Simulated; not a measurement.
All-electron atom: Te+ in [Kr] 4d10 5s2 5p3.

Method: Dirac Kohn-Sham, PBEsol, spin-unpolarised, spherical densities, finite nucleus; open shells are shared between the two j in proportion to 2j + 1; Fermi nuclear charge, rms radius 4.7423 fm; computed with a radial shooting solver on a logarithmic mesh with Libxc functionals.

Energy parts (hartree):
| part | energy |
|---|---|
| total | -6793.33644 |
| kinetic | 7183.37154 |
| electron-nucleus | -16488.81259 |
| Hartree | 2684.95686 |
| exchange-correlation | -172.85226 |

Orbitals (lengths in bohr, moments of r in powers of bohr; r(90%) holds 90 % of the orbital's charge):
1s1/2: occ. 2; eigenvalue (hartree) -1161.192; <r> 0.02782; r(90%) 0.0500; <1/r> 55.55
2s1/2: occ. 2; eigenvalue (hartree) -178.3068; <r> 0.1195; r(90%) 0.185; <1/r> 12.94
2p1/2: occ. 2; eigenvalue (hartree) -167.1112; <r> 0.1008; r(90%) 0.165; <1/r> 12.92
2p3/2: occ. 4; eigenvalue (hartree) -157.0318; <r> 0.1064; r(90%) 0.173; <1/r> 11.96
3s1/2: occ. 2; eigenvalue (hartree) -35.74369; <r> 0.3220; r(90%) 0.474; <1/r> 4.600
3p1/2: occ. 2; eigenvalue (hartree) -31.13801; <r> 0.3124; r(90%) 0.470; <1/r> 4.511
3p3/2: occ. 4; eigenvalue (hartree) -29.25963; <r> 0.3238; r(90%) 0.486; <1/r> 4.273
3d3/2: occ. 4; eigenvalue (hartree) -21.12547; <r> 0.2948; r(90%) 0.464; <1/r> 4.126
3d5/2: occ. 6; eigenvalue (hartree) -20.73251; <r> 0.2984; r(90%) 0.469; <1/r> 4.065
4s1/2: occ. 2; eigenvalue (hartree) -6.35960; <r> 0.7647; r(90%) 1.10; <1/r> 1.836
4p1/2: occ. 2; eigenvalue (hartree) -4.77607; <r> 0.8016; r(90%) 1.17; <1/r> 1.724
4p3/2: occ. 4; eigenvalue (hartree) -4.41801; <r> 0.8304; r(90%) 1.22; <1/r> 1.646
4d3/2: occ. 4; eigenvalue (hartree) -1.89127; <r> 0.9641; r(90%) 1.48; <1/r> 1.382
4d5/2: occ. 6; eigenvalue (hartree) -1.83716; <r> 0.9763; r(90%) 1.50; <1/r> 1.362
5s1/2: occ. 2; eigenvalue (hartree) -0.86319; <r> 2.030; r(90%) 2.96; <1/r> 0.6416
5p1/2: occ. 1; eigenvalue (hartree) -0.52783; <r> 2.409; r(90%) 3.57; <1/r> 0.5346
5p3/2: occ. 2; eigenvalue (hartree) -0.49328; <r> 2.506; r(90%) 3.71; <1/r> 0.5113
6s1/2: occ. 0; eigenvalue (hartree) -0.17800; <r> 5.339; r(90%) 7.70; <1/r> 0.2383

The highest occupied level is 5p3/2 at -13.423 eV. The electron density at the nucleus is 2.276e+05 e/bohr^3. The density falls to 0.001 e/bohr^3 at r = 4.24 bohr. For comparison, the ionisation energy in NIST's Atomic Spectra Database is 18.6 eV (measured). In exact Kohn-Sham theory the highest level is minus the ionisation energy, but local and semilocal functionals leave it too shallow, through self-interaction and a potential that decays too fast; potentials with the right tail come closer.

Beside tabulated values, note that spin-unpolarised runs miss the spin-polarisation part of the exchange energy of open shells.

Run time: the run behind this took 0.13 s on one thread (processor not recorded).
